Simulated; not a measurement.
All-electron atom: Bh3+ in [Rn] 5f14 6d4.

All-electron calculation, Dirac Kohn-Sham, PBE, spin-unpolarised, spherical densities, point nucleus; open shells are shared between the two j in proportion to 2j + 1; speed of light set to 13703.6 atomic units (100 times the physical value, a model run). Program: a radial shooting solver on a logarithmic mesh with Libxc functionals.

Energy parts (eV):
| part | energy |
|---|---|
| total | -999689.24 |
| kinetic | 999537.94 |
| electron-nucleus | -2368439.32 |
| Hartree | 384376.88 |
| exchange-correlation | -15164.74 |

Orbitals (lengths in bohr, moments of r in powers of bohr; r(max) is where P^2 peaks):
| orbital | occ. | eigenvalue (eV) | r(max) | small-component weight |
|---|---|---|---|---|
| 1s1/2 | 2 | -137499.5 | 0.009379 | 1.51e-05 |
| 2s1/2 | 2 | -24613.51 | 0.05054 | 3.44e-06 |
| 2p1/2 | 2 | -23934.94 | 0.03904 | 3.45e-06 |
| 2p3/2 | 4 | -23934.43 | 0.03904 | 3.45e-06 |
| 3s1/2 | 2 | -6540.618 | 0.1353 | 1.23e-06 |
| 3p1/2 | 2 | -6197.254 | 0.1264 | 1.22e-06 |
| 3p3/2 | 4 | -6197.134 | 0.1264 | 1.22e-06 |
| 3d3/2 | 4 | -5555.291 | 0.09787 | 1.22e-06 |
| 3d5/2 | 6 | -5555.257 | 0.09787 | 1.22e-06 |
| 4s1/2 | 2 | -1808.301 | 0.2894 | 4.69e-07 |
| 4p1/2 | 2 | -1641.256 | 0.2850 | 4.59e-07 |
| 4p3/2 | 4 | -1641.223 | 0.2850 | 4.59e-07 |
| 4d3/2 | 4 | -1327.521 | 0.2709 | 4.39e-07 |
| 4d5/2 | 6 | -1327.513 | 0.2709 | 4.39e-07 |
| 4f5/2 | 6 | -886.3752 | 0.2234 | 4.07e-07 |
| 4f7/2 | 8 | -886.3723 | 0.2234 | 4.07e-07 |
| 5s1/2 | 2 | -438.1850 | 0.5723 | 1.67e-07 |
| 5p1/2 | 2 | -367.0575 | 0.5828 | 1.56e-07 |
| 5p3/2 | 4 | -367.0485 | 0.5828 | 1.56e-07 |
| 5d3/2 | 4 | -238.8176 | 0.6062 | 1.35e-07 |
| 5d5/2 | 6 | -238.8155 | 0.6062 | 1.35e-07 |
| 6s1/2 | 2 | -86.6846 | 1.190 | 3.98e-08 |
| 5f5/2 | 6 | -79.2239 | 0.6640 | 9.27e-08 |
| 5f7/2 | 8 | -79.2235 | 0.6640 | 9.27e-08 |
| 6p1/2 | 2 | -64.9840 | 1.278 | 3.28e-08 |
| 6p3/2 | 4 | -64.9824 | 1.278 | 3.28e-08 |
| 6d3/2 | 1.6 | -32.2907 | 1.569 | 1.86e-08 |
| 6d5/2 | 2.4 | -32.2905 | 1.569 | 1.86e-08 |

The highest occupied level is 6d5/2 at -32.290 eV. The density falls to 0.001 e/bohr^3 at r = 3.60 bohr.

The run behind this took 0.23 s (wall time) on one thread (processor not recorded).
